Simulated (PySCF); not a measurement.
Telling isomers of C4H5N3 apart by NMR

PySCF 2.14.0 with density-fitted response routines calculation with geometry from GFN2-xTB, J: B3LYP/pcJ-1 (spin–dipole term left out of most H,H and C,H couplings) and σ from GIAO-PBE0/pcSseg-1; averaged over atoms made equivalent by symmetry, fast rotation or ring inversion, one computed conformer, gas phase, non-relativistic Hamiltonian.

Shifts are taken against calculated references (same method and geometry level): 1H (31.72 ppm) and 13C (186.93 ppm) against TMS. Multiplet labels drop J under 1 Hz and among equivalent protons, and merge close values. Unscaled 3J(H,H) run several per cent high. Shifts are as computed. Against solution values, carbons near 30 ppm lie about +3 ppm off and those near 130 ppm about +5 ppm. Of 1211 compounds with measured shifts, 218 miss one by over three times the rms of a fit or turn the order of signals round; such compounds aren't used in these exercises. OH and NH positions are gas-phase values without hydrogen bonding to other molecules.

(1) Tabulate the signals of `Cc1cnnnc1`, `C=Cc1cnn[nH]1`, `C=Cn1ccnn1`, `C=Cn1nccn1` and their relative energies.

(2) What is the quickest way to tell C=Cn1ccnn1 from C=Cn1nccn1?

(3) What is the quickest way to tell Cc1cnnnc1 from C=Cn1nccn1?

(4) What is the quickest way to tell C=Cc1cnn[nH]1 from C=Cn1nccn1?

## Answers

(1) 
```tsv
SMILES	carbon types	δC	δH	E rel. (kcal/mol)
Cc1cnnnc1	1×C 2×CH 1×CH3	154.7, 134.2, 17.9	9.17 (q, 2H), 2.38 (t, 3H)	11.9
C=Cc1cnn[nH]1	1×C 2×CH 1×CH2	142.9, 132.3, 128.1, 124.2	10.66 (br s, 1H), 8.14 (s, 1H), 6.80 (dd, 1H), 6.35 (d, 1H), 5.78 (d, 1H)	2.7
C=Cn1ccnn1	3×CH 1×CH2	137.5, 134.6, 129.8, 111.6	7.77 (d, 1H), 7.40 (d, 1H), 7.26 (m, 1H), 7.05 (m, 1H), 5.42 (m, 1H)	7.0
C=Cn1nccn1	3×CH 1×CH2	139.8, 139.7, 109.8	7.75 (s, 2H), 7.50 (dd, 1H), 6.57 (dd, 1H), 5.34 (dd, 1H)	0.0
```

Energies are electronic energies at PBE0/pcSseg-1 on these geometries, without zero-point or thermal terms, each for the one conformer computed, which needn't be the lowest.

(2) Count the carbon signals: 4 against 3. The first has an aromatic CH next to a ring nitrogen at 129.8 ppm, the second an alkene CH at 139.8 ppm. Their most deshielded carbons lie at 137.5 and 139.8 ppm.

(3) Both give the same number of carbon signals, but DEPT or the intensities differ. The first has a substituted aromatic carbon (C) at 134.2 ppm, the second a terminal =CH2 carbon at 109.8 ppm. Their most deshielded carbons lie at 154.7 and 139.8 ppm. In the proton spectra the most deshielded non-exchanging signals are 9.17 (q, J = 1.0 Hz, 2H) and 7.75 (s, 2H).

(4) Count the carbon signals: 4 against 3. The first has a substituted aromatic carbon next to a ring nitrogen (C) at 142.9 ppm, the second a terminal =CH2 carbon at 109.8 ppm. Their most deshielded carbons lie at 142.9 and 139.8 ppm.

Wall-clock times with 12 atoms in the input: PBE0/pcSseg-1 NMR shielding (4 runs), 14 to 49 s each; B3LYP/pcJ-1 indirect spin-spin coupling (4 runs), 35 to 95 s each. They ran on one thread of Arm Neoverse V2 or Intel Xeon Platinum 8581C (where recorded). Each time covers all that its run computed. Some hosts were shared with other jobs.
